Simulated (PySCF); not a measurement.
Match the calculated data to a structure.

All candidates are C6H6OP2.

| technique | computed result |
| --- | --- |
| Triplet | lowest triplet excitation (Tamm–Dancoff): 2.27 eV [TDA CAM-B3LYP/def2-SVPD] |
| Dipole | 2.50 D [CAM-B3LYP/def2-SVPD] |
| Rotational structure | rotational constants A, B, C: 2.096, 0.956, 0.659 GHz [GFN2-xTB] |
| Polarisability | 122.1 au [CAM-B3LYP/def2-SVPD] |
| UV, first state | lowest singlet excitation: 3.41 eV (364 nm, f = 0.002) [TDDFT CAM-B3LYP/def2-SVPD] |
| 13C NMR | chemical shifts (computed TMS as zero) by class: 203.5 (1 C), 175.0 (1 C), 172.9 (1 C), 168.6 (1 C), 166.8 (1 C), 26.2 (1 C) ppm [GIAO PBE0/pcSseg-1] |
| 1H NMR | chemical shifts (computed TMS as zero) by class: 10.11 (1 H), 10.04 (1 H), 9.71 (1 H), 2.79 (3 H) ppm [GIAO PBE0/pcSseg-1] |
| NMR, other nuclei | isotropic shieldings of nuclei other than C and H, by class: -317 (1 O), 24 (1 P), 72 (1 P) ppm [GIAO PBE0/pcSseg-1] |

The electronic properties come from PySCF, for the isolated species, density fitting. Levels stand in brackets. Isolated species at its GFN2-xTB geometry (one conformer only). NMR values are class means; diastereotopic atoms form classes of their own.

Question: Which candidate is it?
A. `Cc1cpcc(C=O)p1`
B. `CC(=O)c1cpccp1`
C. `Cc1pcpcc1C=O`
D. `CC(=O)c1pcccp1`

Answer: B. It is `CC(=O)c1cpccp1`. Numbering: `[CH3:1][C:2](=[O:3])[c:4]1[cH:5][p:6][cH:7][cH:8][p:9]1`. 6 carbons fall into 6 classes; from least to most shielded: ketone carbonyl carbon [C2] (203.5 ppm), substituted aromatic carbon [C4] (175.0 ppm), aromatic CH carbon [C8] (172.9 ppm), aromatic CH carbon [C7] (168.6 ppm), aromatic CH carbon [C5] (166.8 ppm), methyl carbon next to a carbonyl [C1] (26.2 ppm). Hydrogen classes from least to most shielded: 1 H on an aromatic CH carbon, C8 (10.11 ppm), 1 H on an aromatic CH carbon, C5 (10.04 ppm), 1 H on an aromatic CH carbon, C7 (9.71 ppm), 3 H on a methyl carbon next to a carbonyl, C1 (2.79 ppm). The other shieldings belong to: -317 ppm, ketone oxygen [O3]; 24 ppm, phosphorus bonded to 2 C [P9]; 72 ppm, phosphorus bonded to 2 C [P6]. S1 is mainly HOMO−1→LUMO (weight 0.79); the largest Löwdin shares of the orbital it empties are 0.39 on the ketone oxygen, 0.26 on a phosphorus bonded to 2 C, 0.08 on the substituted aromatic carbon and 0.06 on the methyl carbon next to a carbonyl, of the orbital it fills 0.28 on a phosphorus bonded to 2 C, 0.18 on a phosphorus bonded to 2 C, 0.12 on the substituted aromatic carbon and 0.12 on an aromatic CH carbon. By its constants the optimised geometry is an asymmetric top.

The others, at the same levels:
- `Cc1cpcc(C=O)p1` fails: its computed 13C shifts are 196.1 (1 C), 183.2 (1 C), 175.3 (1 C), 170.4 (1 C), 166.1 (1 C), 30.7 (1 C) ppm, 1H shifts are 10.64 (1 H), 10.32 (1 H), 9.78 (1 H), 3.21 (3 H) ppm and rotational constant A is 1.833 GHz (against 2.096 GHz).
- `Cc1pcpcc1C=O` fails: its computed 13C shifts are 202.9 (1 C), 202.7 (1 C), 185.1 (1 C), 173.3 (1 C), 137.0 (1 C), 32.5 (1 C) ppm, 1H shifts are 11.11 (1 H), 10.51 (1 H), 9.58 (1 H), 3.62 (3 H) ppm and rotational constant A is 1.911 GHz (against 2.096 GHz).
- `CC(=O)c1pcccp1` fails: it has 5 carbon classes against 6; its computed 13C shifts are 207.7 (1 C), 202.2 (1 C), 163.7 (2 C), 137.3 (1 C), 29.0 (1 C) ppm, 1H shifts are 9.49 (2 H), 8.29 (1 H), 2.94 (3 H) ppm and lowest triplet excitation (Tamm–Dancoff) is 2.78 eV (against 2.27 eV).

Each candidate is one conformer, not necessarily the lowest. The conformers computed, where there is a choice (atom-mapped SMILES and torsion angles):
- `[CH3:1][C:2](=[O:3])[c:4]1[cH:5][p:6][cH:7][cH:8][p:9]1`: C1–C2–C4–C5 -1°
- `[CH3:1][c:2]1[cH:3][p:4][cH:5][c:6]([CH:7]=[O:8])[p:9]1`: C5–C6–C7–O8 0°
- `[CH3:1][c:2]1[p:3][cH:4][p:5][cH:6][c:7]1[CH:8]=[O:9]`: C6–C7–C8–O9 180°
- `[CH3:1][C:2](=[O:3])[c:4]1[p:5][cH:6][cH:7][cH:8][p:9]1`: C1–C2–C4–P5 179°

Wall-clock times with 15 atoms in the input: TDDFT CAM-B3LYP/def2-SVPD (2 runs), 39 to 50 s each; TDDFT B3LYP/def2-SVPD, 47 s; PBE0/pcSseg-1 NMR shielding (4 runs), 38 s to 2.2 min each; TDDFT PBE0/def2-SVPD, 2.2 min. They ran on one thread of various Arm Neoverse and Intel Xeon processors (where recorded). This isn't a like-for-like benchmark. Some hosts were shared, so the times are rough.
